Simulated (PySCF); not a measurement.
# Cf⁸³⁺: ionisation energy

Cf⁸³⁺ [Ne] 3s2 3p3 [3p1/2^2 3p3/2^1, M_J = 3/2] → Cf⁸⁴⁺ [Ne] 3s2 3p2 [3p1/2^2, M_J = 0], as a difference of total energies. Calculation: PySCF 2.14, in an uncontracted even-tempered set (17 s from 36 bohr⁻², ratio 2.4; 15 p from 46 bohr⁻², ratio 2.4; 4 d from 150 bohr⁻², ratio 2.6; 4 f from 230 bohr⁻², ratio 2.6); the two-component X2C-1e Hamiltonian. Correlated levels: 1s2 frozen; the 50 highest virtual spinors dropped. "Screened" scales the spin-orbit matrix elements by Boettger's factors to mimic the two-electron term; Breit and QED terms are absent.

| method | ionisation energy (eV) |
| --- | --- |
| GHF (spin-free) | 12238.7 |
| GMP2 (spin-free) | 12239.5 |
| GHF (screened spin-orbit) | 11832.9 |
| GMP2 (screened spin-orbit) | 11833.9 |

Breit and QED terms and the two-electron picture change are absent.

The spin-free rows relax to the high-spin LS determinant and lack the spin-orbit shift.

The labels give the starting determinants; with spin-orbit coupling the two ends relaxed to ⟨J²⟩ = 3.75, ⟨L²⟩ = 2.73, ⟨S²⟩ = 1.53 and ⟨J²⟩ = 0.00, ⟨L²⟩ = 1.40, ⟨S²⟩ = 1.40.

For comparison: 11820 ± 190 eV (theoretical estimate listed by NIST; NIST Atomic Spectra Database, ionization energies).
